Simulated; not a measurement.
Geometry optimisation, RHF/STO-3G.

input.yaml

```yaml
crystal:
  periodic: [false, false, false]
  atoms:
    - { symbol: Si, position_ang: [0.0, 0.0, 0.0] }
    - { symbol: Si, position_ang: [0.0, 0.0, 2.22] }
    - { symbol: H, position_ang: [-1.3148, -0.4067, 2.7074] }
    - { symbol: H, position_ang: [1.0096, -0.9353, 2.7074] }
    - { symbol: H, position_ang: [0.3052, 1.342, 2.7074] }
    - { symbol: O, position_ang: [1.5842, 0.0, -0.5594] }
    - { symbol: Si, position_ang: [2.4906, -1.3762, -0.8866] }
    - { symbol: H, position_ang: [1.6598, -2.3521, -1.5857] }
    - { symbol: H, position_ang: [3.6318, -1.0202, -1.7249] }
    - { symbol: H, position_ang: [2.9691, -1.9538, 0.366] }
    - { symbol: O, position_ang: [-0.7913, 1.3709, -0.5594] }
    - { symbol: Si, position_ang: [-2.4002, 1.4263, -1.0396] }
    - { symbol: H, position_ang: [-3.2124, 0.6421, -0.1138] }
    - { symbol: H, position_ang: [-2.862, 2.8114, -1.0378] }
    - { symbol: H, position_ang: [-2.5267, 0.8736, -2.385] }
    - { symbol: O, position_ang: [-0.7913, -1.3709, -0.5594] }
    - { symbol: Si, position_ang: [-1.673, -2.4329, 0.3983] }
    - { symbol: H, position_ang: [-1.2634, -2.287, 1.792] }
    - { symbol: H, position_ang: [-3.0964, -2.1323, 0.2761] }
    - { symbol: H, position_ang: [-1.4264, -3.8036, -0.0398] }
basis:
  gaussian: { orbitals: STO-3G }
hamiltonian:
  xc: hf
relax:
  f_tol: 0.02
  max_steps: 40
output:
  orbitals: {}
```

Run as:

```bash
$ dft run input.yaml --threads 1 --pin off --max-ram 2048MiB --backend cpu --events-out ev --progress --plain --runs-dir out
```

Q: Where does it end, and by what steps?

A: The run ended unconverged. The force dipped under the threshold on the way, but the program's further checks kept it going. Limits of this set-up: minimal basis. After 39 steps the energy has fallen by 0.940 eV; H13 moved furthest, 2.60 Å.

```json
{"step": "0", "energy less start (eV)": "0.0000", "largest force component (eV/Å)": "1.835", "accepted": "yes"}
{"step": "2", "energy less start (eV)": "-0.6252", "largest force component (eV/Å)": "0.570", "accepted": "yes"}
{"step": "4", "energy less start (eV)": "-0.7374", "largest force component (eV/Å)": "0.348", "accepted": "yes"}
{"step": "6", "energy less start (eV)": "-0.7781", "largest force component (eV/Å)": "0.370", "accepted": "yes"}
{"step": "8", "energy less start (eV)": "-0.8198", "largest force component (eV/Å)": "0.110", "accepted": "yes"}
{"step": "10", "energy less start (eV)": "-0.8405", "largest force component (eV/Å)": "0.516", "accepted": "yes"}
{"step": "12", "energy less start (eV)": "-0.8905", "largest force component (eV/Å)": "0.148", "accepted": "yes"}
{"step": "14", "energy less start (eV)": "-0.8942", "largest force component (eV/Å)": "0.352", "accepted": "no"}
{"step": "16", "energy less start (eV)": "-0.9064", "largest force component (eV/Å)": "0.126", "accepted": "yes"}
{"step": "18", "energy less start (eV)": "-0.9101", "largest force component (eV/Å)": "0.033", "accepted": "yes"}
{"step": "20", "energy less start (eV)": "-0.9083", "largest force component (eV/Å)": "0.267", "accepted": "no"}
{"step": "22", "energy less start (eV)": "-0.9137", "largest force component (eV/Å)": "0.112", "accepted": "yes"}
{"step": "24", "energy less start (eV)": "-0.9163", "largest force component (eV/Å)": "0.023", "accepted": "yes"}
{"step": "26", "energy less start (eV)": "-0.9191", "largest force component (eV/Å)": "0.054", "accepted": "yes"}
{"step": "28", "energy less start (eV)": "-0.9184", "largest force component (eV/Å)": "0.288", "accepted": "no"}
{"step": "30", "energy less start (eV)": "-0.9217", "largest force component (eV/Å)": "0.155", "accepted": "no"}
{"step": "32", "energy less start (eV)": "-0.9243", "largest force component (eV/Å)": "0.043", "accepted": "yes"}
{"step": "34", "energy less start (eV)": "-0.9255", "largest force component (eV/Å)": "0.163", "accepted": "yes"}
{"step": "36", "energy less start (eV)": "-0.9305", "largest force component (eV/Å)": "0.013", "accepted": "yes"}
{"step": "38", "energy less start (eV)": "-0.9361", "largest force component (eV/Å)": "0.083", "accepted": "yes"}
{"step": "39", "energy less start (eV)": "-0.9398", "largest force component (eV/Å)": "0.097", "accepted": "yes"}
```

```xyz
20
Properties=species:S:1:pos:R:3
Si -0.193 -0.242 0.554
Si 0.342 0.196 2.709
H -0.793 0.044 3.555
H 1.351 -0.696 3.169
H 0.827 1.526 2.851
O 1.059 0.039 -0.469
Si 1.834 -1.093 -1.393
H 0.972 -1.638 -2.389
H 2.920 -0.439 -2.041
H 2.350 -2.158 -0.600
O -1.451 0.702 0.091
Si -1.806 1.244 -1.429
H -1.950 0.154 -2.337
H -3.034 1.959 -1.364
H -0.792 2.110 -1.930
O -0.581 -1.812 0.274
Si -1.902 -2.677 0.752
H -2.015 -2.674 2.173
H -3.103 -2.136 0.209
H -1.745 -4.016 0.299
```

The run took 3.6 min on 1 thread of Intel(R) Xeon(R) Platinum 8259CL CPU @ 2.50GHz (Skylake/Cascade Lake), with other jobs on the host, peak memory 0.21 GiB.
